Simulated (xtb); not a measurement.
xtb was given this input:
```
$ xtb mol.xyz --gfn 1 --uhf 1 --gbsa chcl3 --json

# file mol.xyz
14

C      2.39287864    -0.22825278    -0.04182520
C      0.94472545    -0.38108691    -0.48518080
C      0.02179908     0.62178197     0.24243653
C     -1.39310057     0.50801669    -0.17086519
O     -2.15903748    -0.41259035     0.50925971
H      3.02825774    -0.94199644    -0.56186957
H      2.75476879     0.77485085    -0.25788138
H      2.48460822    -0.40246123     1.02792542
H      0.59718513    -1.39334774    -0.27242075
H      0.86967313    -0.21746926    -1.56246987
H      0.08492459     0.43710470     1.31592344
H      0.38065397     1.63339610     0.03535177
H     -1.69534850     0.76633321    -1.17424414
H     -3.03023866    -0.47844112     0.10821545
```

Q: What does this run give for the total energy, partial charges in atom order, dipole moment?

A: 
The total energy is -17.951161 Ha. The partial charges in atom order comes out as C1 -0.09, C2 -0.04, C3 -0.05, C4 0.13, O5 -0.54, H6 0.03, H7 0.03, H8 0.03, H9 0.02, H10 0.02, H11 0.03, H12 0.03, H13 0.02, H14 0.37 and the dipole moment comes out as 2.09 D.
